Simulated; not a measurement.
Coupled-cluster diagnostics for Hg2O3⁻.

Geometry of the doublet (PBE0-D4/def2-SVPD):

```xyz
5

Hg   -0.1916   -0.4402    0.7569
Hg    1.0220    1.2754   -1.5944
O    -0.8581    0.1290   -1.3907
O    -1.5223   -1.6103    1.7167
O     1.5500    0.6461    0.5115
```

In the def2 sets Hg takes a core potential; there is no spin–orbit coupling. Correlated methods freeze 3 core orbitals; core or outer-core shells of Hg are correlated, in sets that lack core-valence functions. The geometry of the doublet was relaxed on an unsound state (⟨S²⟩ 1.58, where a pure state has 0.75). Another isomer (doublet) lies 2.14 eV lower at PBE0-D4/def2-TZVPD; other spin states weren't run for this one.

**Question.** Estimate the CCSD(T) correlation energy, the shares of MP2 and (T), T1 and the reference's ⟨S²⟩ for: charge -1, doublet, own geometry in def2-SVPD; and the rough time on 4 threads of Arm Neoverse V1 on a shared host.

**Answer.** 
```
                           state      basis  correlation (eV)  MP2 share (%)  (T) share (%)     T1  ⟨S²⟩ (pure)  wall time                                                remarks
charge -1, doublet, own geometry  def2-SVPD           -35.772           97.6            3.5  0.041  1.85 (0.75)    6.8 min  flagged by the program, spin-contaminated (⟨S²⟩ 1.85)
```
Customary marks for T1 are 0.02 (closed shells), 0.045 (open shells) and about 0.05 (3d metals). T1 exceeds 0.02 in 1 of 1 rows and 0.045 in 0; the higher it lies, the less the single-reference result can be trusted.
